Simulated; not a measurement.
The numbers below are computed, except where a source is named.
Isoelectronic series with 39 electrons, all held in the configuration [Kr] 4d1 5s2, which need not be the ground one along the series. Code: a radial shooting solver on a logarithmic mesh with Libxc functionals. Model: scalar-relativistic Kohn-Sham, r2SCAN, spin-polarised, spherical densities, finite nucleus; open shells are filled with parallel spins first (spin-orbit coupling, left out, can overturn this in heavy ions); meta-GGA in the generalised Kohn-Sham scheme; Fermi nuclear charge, rms radius of each element as measured or else 0.836 A^(1/3) + 0.57 fm. Total energies (hartree) and orbital eigenvalues (hartree):

| ion | E (hartree) | 5s down | 5s up |
|---|---|---|---|
| Ru5+ | -4524.01680 | -2.01967 | -2.03500 |
| In10+ | -5846.42915 | -5.14922 | -5.16638 |
| Xe15+ | -7357.09375 | -9.41988 | -9.43984 |
| Pr20+ | -9061.5046 | -14.81696 | -14.84010 |
| Gd25+ | -10966.2620 | -21.35142 | -21.37790 |
| Tm30+ | -13079.3655 | -29.04811 | -29.07804 |
| W35+ | -15410.1199 | -37.94235 | -37.97581 |
| Au40+ | -17969.7646 | -48.08003 | -48.11708 |
| Po45+ | -20771.4809 | -59.51797 | -59.55870 |
| Ac50+ | -23831.3422 | -72.32665 | -72.37118 |
| Pu55+ | -27168.0898 | -86.59122 | -86.63975 |
| Es60+ | -30807.6699 | -102.4239 | -102.4768 |
| Rf65+ | -34777.3562 | -119.9530 | -120.0108 |
| Mt70+ | -39115.8487 | -139.3502 | -139.4136 |
| Fl75+ | -43869.9059 | -160.8257 | -160.8957 |

Time and hardware: 15 timed runs behind this took 0.18 to 0.19 s of wall time each (median 0.18 s), on one thread (processor not recorded).
